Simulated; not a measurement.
Values are calculated unless marked as measured or tabulated.
Ra, 88 electrons, occupied as [Rn] 6d1 7s1 (not the ground configuration).

Level of theory: non-relativistic Kohn-Sham, r2SCAN, spin-polarised, spherical densities, point nucleus; open shells are filled with parallel spins first (spin-orbit coupling, left out, can overturn this in heavy ions); meta-GGA in the generalised Kohn-Sham scheme; relativity is left out, which matters for an element this heavy (a radial shooting solver on a logarithmic mesh with Libxc functionals).

Energy parts (eV):
total: -628550.54
kinetic: 628417.43
electron-nucleus: -1492164.11
Hartree: 246242.90
exchange-correlation: -11046.76

Orbitals (lengths in bohr, moments of r in powers of bohr):
orbital  occ.  eigenvalue (eV)      <r^2>
1s down     1        -91655.83  0.0003949
1s up       1        -91655.83  0.0003949
2s up       1        -15756.96   0.006085
2s down     1        -15756.95   0.006085
2p up       3        -15211.65   0.004476
2p down     3        -15211.63   0.004476
3s up       1        -3903.731    0.03692
3s down     1        -3903.726    0.03692
3p up       3        -3640.532    0.03379
3p down     3        -3640.527    0.03379
3d up       5        -3149.772    0.02572
3d down     5        -3149.763    0.02572
4s up       1        -952.4569     0.1687
4s down     1        -952.4491     0.1687
4p up       3        -832.4311     0.1706
4p down     3        -832.4218     0.1706
4d up       5        -609.9526     0.1723
4d down     5        -609.9398     0.1723
4f up       7        -305.2828     0.1702
4f down     7        -305.2683     0.1702
5s up       1        -197.2416     0.7528
5s down     1        -197.1987     0.7529
5p up       3        -152.7876     0.8351
5p down     3        -152.7472     0.8352
5d up       5         -76.6345      1.103
5d down     5         -76.5928      1.103
6s up       1         -27.8901      4.055
6s down     1         -27.6683      4.020
6p up       3         -16.4525      5.359
6p down     3         -16.0768      5.204
7s up       1          -2.8239      32.90
6d up       1          -1.9293      18.41

The highest occupied level is 6d up at -1.929 eV. Virial ratio -V/T = 2.00021. Summed over all electrons, <r^2> = 114.7 bohr^2, which gives a Langevin (diamagnetic) susceptibility term of -90.8 x 10^-6 cm^3/mol. The electron density at the nucleus is 4.91e+05 e/bohr^3. The density falls to 0.001 e/bohr^3 at r = 5.36 bohr. Spin moment in Bohr magnetons: 2.

Run time: the calculation behind this took 0.23 s on one thread (processor not recorded).
